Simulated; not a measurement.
NO (SMILES [N]=O), doublet, at a GFN2-xTB geometry; CCSD/6-31G** in the program.

Starting point, a job that works:

The input:
Input:
```yaml
crystal:
  periodic: [false, false, false]
  atoms:
    - {symbol: N, position_ang: [-0.00000000, -0.00000000, -0.61625478]}
    - {symbol: O, position_ang: [0.00000000, 0.00000000, 0.53922293]}
basis:
  gaussian:
    orbitals: 6-31G__.json
magnetization: {spin_polarized: true, initial_magnetization: 1}
correlation: {method: ccsd}
```
The basis file holds 6-31G** in the JSON format of the Basis Set Exchange.

It converges to -129.56847 Eh.

Edit:
```diff
 correlation: {method: ccsd}
+accuracy: tight
```

Q: Predict the outcome of the edited job.

A: accuracy has a value that isn't offered. The program stops before any SCF cycle: `Error: YAML parse error: error: line 11 column 1: unknown variant 'tight', expected one of low, medium, high`.

Edit:
```diff
   atoms:
-    - {symbol: N, position_ang: [-0.00000000, -0.00000000, -0.61625478]}
+    - {symbol: N, position_ang: [0.00000000, 0.00000000, 0.19257962]}
```

Q: Predict the outcome of the edited job.

A: Two atoms were placed far too close. The run ends without an error, but with the wrong result: -111.36237 Eh against -129.56847 Eh for the correct input (18.21 Eh). The sign is the energy itself: <S^2> is 0.75 in place of 0.81, the value of a pure doublet, and gives no warning.

Edit:
```diff
     orbitals: 6-31G__.json
-magnetization: {spin_polarized: true, initial_magnetization: 1}
+magnetization: {spin_polarized: true, initial_magnetization: 3}
 correlation: {method: ccsd}
```

Q: What happens when this is run?

A: 3 unpaired electrons were typed, another state of the same parity. The run ends without an error, but with the wrong result: -129.34024 Eh against -129.56847 Eh for the correct input (143.2 kcal/mol). Signs: <S^2> 3.78 in place of 0.81. The CCSD is built on a quartet UHF solution (-129.05982 Eh) that is not the lowest: another SCF start reached -129.08436 Eh without converging, so the difference need not be the gap to the lowest quartet.

Edit:
```diff
     orbitals: 6-31G__.json
-magnetization: {spin_polarized: true, initial_magnetization: 1}
+magnetization: {spin_polarized: true, initial_magnetization: 2}
 correlation: {method: ccsd}
```

Q: What happens when this is run?

A: initial_magnetization was given the multiplicity, not the unpaired electrons. The program stops before any SCF cycle: `Error: a molecule whose nuclei and cores have a total charge of 15 cannot have a net charge of 0 together with 2 unpaired electrons`.
